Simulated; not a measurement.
One change: `[OH][Y]([OH])[OH]` becomes `[NH2][Y]([OH])[OH]`.

PBE0-D4/def2-TZVP geometries, multiplicity 1. Each molecule was computed in one conformer, which needn't be the lowest.

Elements past krypton have def2 core potentials.

| property | `[OH][Y]([OH])[OH]` |
| --- | --- |
| LUMO energy (PBE/def2-TZVPP) / eV | -2.09 |
| HOMO–LUMO gap (B3LYP/def2-TZVPP) / eV | 5.98 |
| size of the dipole moment (PBE/def2-TZVPP) / D | 0.00 |
| HOMO energy (B3LYP/def2-TZVPP) / eV | -7.66 |
| ideal-gas entropy at 298 K and 1 bar (rigid rotor, harmonic PBE0-D4/def2-TZVP) / J/(mol·K) | 345 |
| HOMO–LUMO gap (PBE/def2-TZVPP) / eV | 4.18 |

Task: Give the same properties after the change, and the shifts. (An estimate is asked.)

Result: Computed: 
| property | `[NH2][Y]([OH])[OH]` | shift |
| --- | --- | --- |
| LUMO energy (PBE/def2-TZVPP) / eV | -2.01 | 0.08 |
| HOMO–LUMO gap (B3LYP/def2-TZVPP) / eV | 4.65 | -1.33 |
| size of the dipole moment (PBE/def2-TZVPP) / D | 0.64 | 0.64 |
| HOMO energy (B3LYP/def2-TZVPP) / eV | -6.26 | 1.40 |
| ideal-gas entropy at 298 K and 1 bar (rigid rotor, harmonic PBE0-D4/def2-TZVP) / J/(mol·K) | 356 | 11 |
| HOMO–LUMO gap (PBE/def2-TZVPP) / eV | 3.17 | -1.01 |

With PBE0 the HOMO rises by 1.44 eV and the LUMO rises by 0.07 eV, so the gap narrows by about 1.37 eV. PBE moves the HOMO by 1.09 eV and ωB97M-V by 1.56 eV. The zero-point energy changes by 31.6 kJ/mol with +3 modes. Modes under 60 cm⁻¹, often nearly free rotors, make the harmonic entropy too high.

B3LYP here is the variant with VWN-RPA as its local correlation; programs differ in this.

Wall times of runs on species here (7 to 8 atoms): PBE0-D4/def2-TZVPP single point (2 runs), 1.6 to 2.2 s each; B97M-V/def2-TZVPP single point (2 runs), 6.5 to 8 s each; wB97M-V/def2-TZVPP single point (2 runs), 8 to 9.5 s each; PBE0-D4/def2-TZVP relaxation (2 runs), 19 to 29 s each; PBE0-D4/def2-TZVP vibrational analysis (2 runs), 46 to 69 s each. They ran on 4 threads of Arm Neoverse V1 (where recorded). Some hosts were shared, so the times are rough. The program was a development build.
